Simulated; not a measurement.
Isomers of C2H5NSi, relaxed with PBE0-D4/def2-TZVP; electronic energies, one conformer each and not always the lowest. Functionals use def2-TZVPP; CBS adds triple-zeta CCSD(T) − MP2 to the MP2 limit of def2-TZVPP and def2-QZVPP.

Problem. Order them by energy at frozen-core CCSD(T)/CBS, lowest first. (Best estimate.)
A. `N=C=C[SiH3]`
B. `N#CC[SiH3]`
C. `NC1=C[SiH2]1`
D. `[SiH3]C1=NC1`
E. `[SiH3]C1C=N1`
F. `C[SiH]1C=N1`

Solution. B (0.0 kcal/mol), F (18.2 kcal/mol), A (20.9 kcal/mol), C (32.0 kcal/mol), D (42.0 kcal/mol), E (48.2 kcal/mol).

Problem. How do B2PLYP, PBE-D4, ωB97M-V, MP2/CBS(def2) place them (kcal/mol, against `N#CC[SiH3]`)? (An estimate is asked.)

Solution. The calculation gave: 
```tsv
isomer	B2PLYP	PBE-D4	ωB97M-V	MP2/CBS(def2)
`[SiH3]C1=NC1`	43.4	37.3	41.4	42.8
`NC1=C[SiH2]1`	33.2	24.3	29.7	31.5
`N=C=C[SiH3]`	19.2	13.5	18.8	22.2
`[SiH3]C1C=N1`	50.1	43.7	47.6	49.1
`C[SiH]1C=N1`	20.3	14.1	16.8	18.7
```

Wall-clock times of runs on species here: PBE0-D4/def2-TZVP vibrational analysis (6 runs), 68 s to 2 min each. They ran on 2 threads of various AMD EPYC, Arm Neoverse and Intel Xeon processors. Shared hosts; development build.
